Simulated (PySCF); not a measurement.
# The second ionisation energy along the noble gases

All values are computed (PySCF 2.14, energy differences of UHF-based or UKS calculations, no spin-orbit coupling). Values in eV. The last column holds reference values (NIST; (s) semi-empirical, (t) theoretical, else measured). Unmarked ones compare directly (S terms, centres of terms, or small fine structure); those marked * lie between the lowest fine-structure levels and include a spin-orbit shift.

| element | configurations | UHF | LDA | PBE | r2SCAN | MP2 (valence) | CCSD (valence) | reference |
| --- | --- | --- | --- | --- | --- | --- | --- | --- |
| He (aug-cc-pVTZ with one added diffuse shell each of s, p, d type, non-relativistic) | 1s1 → no electrons | 54.393 | 52.818 | 54.235 | 54.405 | n/a | n/a | 54.418 (t) |
| Ne (aug-cc-pVTZ with one added diffuse shell each of s, p, d, f type, non-relativistic) | [He] 2s2 2p5 → [He] 2s2 2p4 | 39.266 | 41.428 | 41.145 | 41.134 | 40.764 | 40.694 | 40.963 * |
| Ar (aug-cc-pV(T+d)Z with one added diffuse shell each of s, p, d, f type, non-relativistic) | [Ne] 3s2 3p5 → [Ne] 3s2 3p4 | 26.373 | 27.818 | 27.599 | 27.674 | 27.372 | 27.338 | 27.630 * |
| Kr (aug-cc-pVTZ-PP with one added diffuse shell each of s, d, f type with ECP10MDF, ECP) | [Ar] 3d10 4s2 4p5 → [Ar] 3d10 4s2 4p4 | 23.240 | 24.552 | 24.255 | 24.398 | 24.089 | 24.092 | 24.360 * |
| Xe (aug-cc-pVTZ-PP with one added diffuse shell each of d, f type with ECP28MDF, ECP) | [Kr] 4d10 5s2 5p5 → [Kr] 4d10 5s2 5p4 | 20.076 | 21.365 | 21.054 | 21.119 | 20.812 | 20.833 | 20.975 (s) * |
| Rn (aug-cc-pVTZ-PP with one added diffuse shell each of d, f type with ECP60MDF, ECP) | [Xe] 4f14 5d10 6s2 6p5 → [Xe] 4f14 5d10 6s2 6p4 | 18.848 | 20.168 | 19.829 | 19.824 | 19.536 | 19.571 | 18.99 ± 0.06 (t) * |

For a one-electron ion UHF is exact up to the basis, with infinite nuclear mass and no QED.

For Rn a determinant mixes LS terms or the coupling is close to jj, so these rows are model values.

"Valence" correlates the outer s and p shells and, in groups 3 to 12 and the f block, the outer d or f shell, open or full, or the next shell where the ion has no valence electron left; the wider scheme adds the next inner shell.
